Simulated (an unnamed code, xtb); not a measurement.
**Two structures of CHClSiSn**

Structure X is a singlet given by its coordinates and structure Y is a singlet given by its coordinates. Both are isolated molecules in the gas phase, relaxed with PBE-D3(BJ)/def2-SVP.

X (Å):

```xyz
5

C     0.1000   -0.2232   -0.6466
Cl    0.0322   -1.0666    2.6839
Si   -0.4726   -1.2370    0.6574
Sn   -1.2079   -1.6075   -1.7501
H     0.7201    0.6274   -0.9748
```

Close contacts (Å): C1–Si3 1.75, C1–Sn4 2.20, Cl2–Si3 2.10, Si3–Sn4 2.54, C1–H5 1.10.

Y (Å):

| atom | x (Å) | y (Å) | z (Å) |
| --- | --- | --- | --- |
| C | 1.4291 | 0.3897 | 0.8392 |
| Cl | -0.2150 | -1.8115 | 2.7050 |
| Si | 1.6073 | 1.0375 | -0.7210 |
| Sn | -0.2345 | -1.1275 | 0.3703 |
| H | 1.5998 | 0.2356 | 1.9154 |

Close contacts (Å): C1–Si3 1.70, C1–Sn4 2.30, Cl2–Sn4 2.43, Si3–Sn4 3.04, C1–H5 1.10.

**Question.** Estimate which is lower in electronic energy at CCSD(T)/def2-TZVP, and by roughly how much.

**Answer.** The CCSD(T)/def2-TZVP calculation puts structure X lower, by 15.7 kJ/mol.

Level by level:

| level | geometry | E(Y) − E(X) (kJ/mol) | departure from the last row (kJ/mol) | job, with rough time for the two |
| --- | --- | --- | --- | --- |
| PBE-D3(BJ)/def2-SVP | PBE-D3(BJ)/def2-SVP | +17.8 | +2.1 | optimisation, 16 s |
| HF/def2-TZVP | PBE-D3(BJ)/def2-SVP | −4.0 | −19.7 | part of the CCSD(T) run |
| MP2/def2-TZVP | PBE-D3(BJ)/def2-SVP | +24.2 | +8.5 | part of the CCSD(T) run |
| CCSD(T)/def2-TZVP | PBE-D3(BJ)/def2-SVP | +15.7 |  | single point, 34 s |

HF/def2-TZVP puts the two in the other order. The largest departure from CCSD(T)/def2-TZVP is that of HF/def2-TZVP, 19.7 kJ/mol. Levels run at GFN2-xTB geometries aren't shown.

With harmonic frequencies from PBE-D3(BJ)/def2-SVP (ideal gas, rigid rotor, one conformer each, 298.15 K, 1 atm): on the last row, ΔE + ΔZPE = +12.6, ΔH = +14.3, ΔG = +9.2 kJ/mol.

The correlated steps freeze 15 core orbitals; the filled d shell of Sn is correlated, in a basis made for valence electrons. Atoms past krypton carry core potentials in the def2 sets and no spin–orbit term is included. Programs: unnamed code; the last row on 2 threads of Intel(R) Xeon(R) 6975P-C (Granite Rapids) on a shared host.
